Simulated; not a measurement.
The numbers below are computed, except where a source is named.
All-electron atom: the scandium ion Sc3+ in [Ne] 3s2 3p5 4f1 (not the ground configuration).

Code: a radial shooting solver on a logarithmic mesh with Libxc functionals. Model: non-relativistic Kohn-Sham, r2SCAN, spin-unpolarised, spherical densities, point nucleus; meta-GGA in the generalised Kohn-Sham scheme.

Energy parts (eV):
| part | energy |
|---|---|
| total | -20590.944 |
| kinetic | 20573.700 |
| electron-nucleus | -47937.299 |
| Hartree | 7790.519 |
| exchange-correlation | -1017.865 |

Orbitals (lengths in bohr, moments of r in powers of bohr; <r^-3> diverges for s and p1/2):
orbital  occ.  eigenvalue (eV)   <r^-3>   <1/r>
1s          2        -4439.653        -   20.53
2s          2        -525.8779        -   4.271
2p          6        -441.7973    219.2   4.189
3s          2         -99.7767        -   1.343
3p          5         -77.1243    27.27   1.242
3d          0         -42.5401    2.455   1.019
4s          0         -28.7216        -  0.4997
4p          0         -23.4504    4.131  0.4385
4f          1         -11.3310  0.02874  0.2573
5f          0          -6.4704  0.01668  0.1668

The highest occupied level is 4f at -11.331 eV. The configuration is held as typed, so some empty levels lie below it. The electron density at the nucleus is 6187 e/bohr^3.

Time and hardware: the run behind this needed 0.05 s on one thread (processor not recorded).
